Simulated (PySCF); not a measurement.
**Relativistic effects on the NMR shieldings of `B[BH][SbH2]`, B₂H₅Sb**

Structure with atom numbers: `[BH2:1][BH:2][SbH2:3]`. Hydrogens are named by the atom that carries them.

Calculated values (PySCF 2.14.0): GIAO shieldings, PBE0/pcJ-1 (dyall-v2z on Sb), no solvent, Gaussian nuclear model, PBE0-D3(BJ)/def2-SVP geometry.

Equivalent atoms are averaged.

Isotropic shieldings, non-relativistic:
```csv
atoms,σ (ppm)
Sb3,3658
B1,61.0
B2,-33.9
H(B1),24.99
H(B2),18.40
H(Sb3),28.81
```

Task: Give the shieldings of the two-component calculation and the changes.

Result: 
```csv
atoms,place against the nearest atom past Zn,scalar change,spin change,"σ, full (ppm)"
Sb3,itself,+27,+894,4578
B1,2 bonds away,+1.0,-1.0,61.0
B2,bonded,-1.2,+3.3,-31.8
H(B1),3 bonds away,+0.07,+0.59,25.65
H(B2),2 bonds away,-0.02,-0.42,17.96
H(Sb3),bonded,-0.19,+2.77,31.40
```

Scalar change: spin-free X2C less non-relativistic. Spin change: spin–orbit X2C less spin-free X2C; at a heavy nucleus it also holds the spin-dependent field terms, which shield all compounds of the element alike (a few ppm at F already). Among H and C the largest spin change is at H(Sb3) (bonded): shielded by 2.77 ppm, so its chemical shift falls against a spin-free estimate.

Task: How much does spin–orbit coupling lower the total energy, and what happens to the HOMO–LUMO gap?

Result: With screened-nuclear spin–orbit coupling the energy falls by 26.0 eV, nearly all of it in the cores of the heavy atoms; the gap goes from 5.06 to 5.05 eV.

Timing: 3 timed runs behind this (PBE0/pcJ-1 Sb:dyall-v2z NMR shielding; inputs of 8 atoms) needed 28 s to 1.7 min of wall time each, on one thread of Arm Neoverse V2. The hosts were shared with other jobs.
